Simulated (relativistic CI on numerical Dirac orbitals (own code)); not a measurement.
## Calculated levels, Sm12+

These numbers are calculated, not measured: Dirac-Coulomb-Breit CI, KLI orbitals optimised for each configuration, QED by a radiative potential, unscaled Slater integrals (own radial code, finite nucleus).

CI space (outside the closed core [Kr]): 4d10.4f2.5s2, 4d10.4f4, 4d10.4f3.5s, 4d10.4f.5s2.5p, 4d10.4f2.5s.5p, 4d10.4f3.5p, 4d10.4f.5s.5p2, 4d10.4f2.5s.5d, 4d10.5s2.5p.5d, 4d10.4f.5s2.5d, 4d10.4f3.5d, 4d10.4f2.5s.5f, 4d10.4f2.5p.5d, 4d10.5s2.5p.6s, 4d9.4f3.5s2, 4d10.4f2.5s.5g, 4d10.4f3.6s, 4d10.4f.5s2.6s, 4d10.4f3.5f, 4d10.4f.5s.5d2, 4d10.4f.5s.5p.5f, 4d10.4f2.5p.6s, 4d10.4f.5s2.5f, 4d10.4f2.5s.6s, 4d10.4f.5s2.6p, 4d10.5s2.5p.5g, 4d10.5s2.5p2, 4d10.5s.5p3, 4d10.5s.5p2.5d, 4d10.5s.5p2.5f, 4d10.4f2.5p2, 4d10.4f.5p3, 4d10.4f.5p2.5d, 4d10.5s2.5d2, 4d10.5s.5p.5d2, 4d10.5s.5d3, 4d10.5s.5d2.5f, 4d10.4f2.5d2, 4d10.4f.5p.5d2, 4d10.4f.5d3, 4d10.4f.5s.5p.5d, 4d10.4f.5p.5d.5f, 4d10.5s2.5p.5f, 4d10.5s.5p.5d.5f, 4d10.5s.5p.5f2, 4d10.4f.5s.5p.6s, 4d10.5s.5p2.6s, 4d10.4f.5p2.6s, 4d10.4f.5p.5d.6s, 4d10.5s.5p.5d.6s, 4d10.4f.5p.5f.6s, 4d10.5s2.5f2, 4d10.5s.5d.5f2, 4d10.5s.5f3, 4d10.4f2.5p.5f, 4d10.4f.5p2.5f. Double excitations out of closed p, d and f shells are left out; levels of such configurations are missing from the list, as are those of other unlisted configurations, and high levels can miss mixing partners. Some configurations lack a partner that the ground configuration has and come out too high, among them 4d9.4f3.5s2, 4d10.4f.5s2.6p, 4d10.4f.5s2.6s, 4d10.4f.5s2.5f.

The lowest level is 4d10.4f2.5s2 3H_4, with 94 % of that term; Hund's rules for 4d10.4f2.5s2 give 3H with J = 4, in agreement.

| No. | Configuration | Term | J | E (eV) | % | Lifetime (s) | jj configuration (%) |
| --- | --- | --- | --- | --- | --- | --- | --- |
| 1 | 4d10.4f2.5s2 | 3H | 4 | 0.0000 | 94 |  | 4f5/2^2 (88) |
| 2 | 4d10.4f2.5s2 | 3H | 5 | 0.5565 | 98 | 4.35e-01 | 4f5/2 4f7/2 (98) |
| 3 | 4d10.4f2.5s2 | 3H | 6 | 1.1217 | 98 | 4.72e-01 | 4f7/2^2 (80) |
| 4 | 4d10.4f2.5s2 | 3F | 2 | 1.2322 | 96 |  | 4f5/2^2 (68) |
| 5 | 4d10.4f2.5s2 | 3F | 3 | 1.5961 | 98 | 1.41e+00 | 4f5/2 4f7/2 (98) |
| 6 | 4d10.4f2.5s2 | 3F | 4 | 1.6026 | 48 | 4.49e-01 | 4f5/2 4f7/2 (88) |
| 7 | 4d10.4f2.5s2 | 3F | 4 | 2.3461 | 50 | 1.62e-01 | 4f7/2^2 (96) |
| 8 | 4d10.4f2.5s2 | 1D | 2 | 4.2510 | 86 | 6.76e-02 | 4f5/2 4f7/2 (41) |
| 9 | 4d10.4f2.5s2 | 1I | 6 | 5.0828 | 98 | 1.26e-01 | 4f5/2 4f7/2 (80) |
| 10 | 4d10.4f2.5s2 | 3P | 0 | 5.1670 | 97 | 2.38e+00 | 4f5/2^2 (66) |
| 11 | 4d10.4f2.5s2 | 3P | 1 | 5.3379 | 98 | 4.89e-01 | 4f5/2 4f7/2 (98) |
| 12 | 4d10.4f2.5s2 | 3P | 2 | 5.6441 | 88 | 1.41e-01 | 4f7/2^2 (64) |
| 13 | 4f3(4I°).5s | 5I° | 4 | 8.7855 | 98 | 3.26e-04 | 4f5/2^3 5s (59) |
| 14 | 4f3(4I°).5s | 5I° | 5 | 9.0226 | 98 | 3.48e-04 | 4f5/2^2 4f7/2 5s (64) |
| 15 | 4f3(4I°).5s | 5I° | 6 | 9.3102 | 98 | 6.16e-04 | 4f5/2^2 4f7/2 5s (64) |
| 16 | 4f3(4I°).5s | 5I° | 7 | 9.6348 | 99 | 2.19e-03 | 4f5/2 4f7/2^2 5s (76) |
| 17 | 4f3(4I°).5s | 5I° | 8 | 9.9854 | 99 | 1.10e+00 | 4f7/2^3 5s (52) |
| 18 | 4f3(4I°).5s | 3I° | 5 | 10.8994 | 93 | 3.66e-05 | 4f5/2^2 4f7/2 5s (47) |
| 19 | 4f3(4I°).5s | 3I° | 6 | 11.4110 | 96 | 5.27e-05 | 4f5/2 4f7/2^2 5s (53) |
| 20 | 4d10.4f2.5s2 | 1S | 0 | 11.4169 | 96 | 1.10e-02 | 4f7/2^2 (66) |
| 21 | 4f3(4F°).5s | 5F° | 1 | 11.4286 | 96 | 3.44e-05 | 4f5/2^2 4f7/2 5s (44) |
| 22 | 4f3(4F°).5s | 5F° | 2 | 11.5403 | 97 | 5.76e-05 | 4f5/2^2 4f7/2 5s (56) |
| 23 | 4f3(4F°).5s | 5F° | 3 | 11.6947 | 97 | 1.20e-04 | 4f5/2^2 4f7/2 5s (63) |
| 24 | 4f3(4S°).5s | 5S° | 2 | 11.8011 | 96 | 7.92e-05 | 4f5/2^2 4f7/2 5s (49) |
| 25 | 4f3(4F°).5s | 5F° | 4 | 11.8351 | 82 | 4.44e-05 | 4f5/2^2 4f7/2 5s (51) |
| 26 | 4f3(4F°).5s | 5F° | 5 | 11.9222 | 63 | 1.54e-05 | 4f5/2^2 4f7/2 5s (55) |
| 27 | 4f3(4I°).5s | 3I° | 7 | 11.9254 | 97 | 9.14e-05 | 4f5/2 4f7/2^2 5s (50) |
| 28 | 4f3(2H°).5s | 3H° | 4 | 12.0324 | 76 | 1.30e-05 | 4f5/2 4f7/2^2 5s (45) |
| 29 | 4f3(2H°).5s | 3H° | 5 | 12.2607 | 61 | 1.22e-05 | 4f5/2 4f7/2^2 5s (74) |
| 30 | 4f3(2H°).5s | 3H° | 6 | 12.5826 | 90 | 8.41e-06 | 4f5/2 4f7/2^2 5s (72) |
| 31 | 4f3(4G°).5s | 5G° | 2 | 12.7346 | 99 | 1.92e-04 | 4f5/2^2 4f7/2 5s (42) |
| 32 | 4f3(4G°).5s | 5G° | 3 | 12.7772 | 66 | 2.10e-05 | 4f5/2^2 4f7/2 5s (80) |
| 33 | 4f3(4G°).5s | 5G° | 4 | 12.9712 | 67 | 1.57e-05 | 4f5/2^2 4f7/2 5s (66) |
| 34 | 4f3(2G°).5s | 3G° | 3 | 13.0769 | 61 | 4.15e-05 | 4f5/2^2 4f7/2 5s (55) |
| 35 | 4f3(4G°).5s | 5G° | 5 | 13.2403 | 34 | 1.13e-05 | 4f5/2 4f7/2^2 5s (44) |
| 36 | 4f3(2G°).5s | 3G° | 4 | 13.3347 | 61 | 1.58e-05 | 4f5/2 4f7/2^2 5s (62) |
| 37 | 4f3(2K°).5s | 3K° | 6 | 13.3390 | 98 | 1.53e-04 | 4f5/2^2 4f7/2 5s (64) |
| 38 | 4f3(4G°).5s | 5G° | 5 | 13.3544 | 56 | 1.80e-05 | 4f5/2 4f7/2^2 5s (79) |
| 39 | 4f3(4F°).5s | 3F° | 2 | 13.4325 | 84 | 4.94e-06 | 4f5/2^2 4f7/2 5s (47) |
| 40 | 4f3(2K°).5s | 3K° | 7 | 13.4822 | 93 | 6.59e-05 | 4f5/2^2 4f7/2 5s (62) |
| 41 | 4f3(4G°).5s | 5G° | 6 | 13.6215 | 92 | 6.39e-04 | 4f7/2^3 5s (48) |
| 42 | 4f3(4S°).5s | 3S° | 1 | 13.6363 | 63 | 3.63e-06 | 4f5/2^2 4f7/2 5s (62) |
| 43 | 4f3(2K°).5s | 3K° | 8 | 13.7467 | 96 | 7.65e-02 | 4f5/2^2 4f7/2 5s (43) |
| 44 | 4f3(4F°).5s | 3F° | 3 | 13.7958 | 85 | 7.57e-06 | 4f5/2 4f7/2^2 5s (60) |
| 45 | 4f3(2G°).5s | 3G° | 5 | 13.8060 | 52 | 7.85e-06 | 4f7/2^3 5s (69) |

Energies count from the lowest computed level; ° marks odd parity; lifetimes are radiative, by E1, M1, E2, M2, E3 decay to levels of this space only; some are left blank where a channel outside the calculation adds to the decay or the decay crosses a small, uncertain gap. Percentages are summed over parent terms; the parents shown are those of the largest component, closed shells are left out there. Filled j subshells are mostly left out of the jj labels.

The mean weight of the leading LS term, summed over parents, in these 45 levels is 84 %, and that of the leading jj configuration (from the same eigenvectors) 64 %, so LS coupling describes them better.

At this charge transitions that keep the count of f electrons are usually good to a few per cent. Terms inside the open d or f shell come out 10 to 20 % too wide with unscaled integrals. Levels and lines within the n = 5 or 6 shells can be off by up to 10 % or somewhat more, and those that change n by about 2 %, since core polarisation is missing. Levels that differ in their count of f electrons can be misplaced by several ten thousand cm⁻¹, since the correlation energy of f electrons is missing or only estimated; rates across such gaps can be off by orders of magnitude.

Landé's interval rule says that E(J) − E(J−1) = AJ with one A. For the ground term the intervals give A = 897.7, 759.8 cm⁻¹ for J = 5, 6; the multiplet is regular.

LS names give the leading component of a level, which can be under half, so a name can repeat, a term be missing and a line seem to break the LS rules.

Time and hardware: the run behind this took 24 s on one thread of AMD EPYC 7R43 (Zen 3). The host was shared with other jobs.
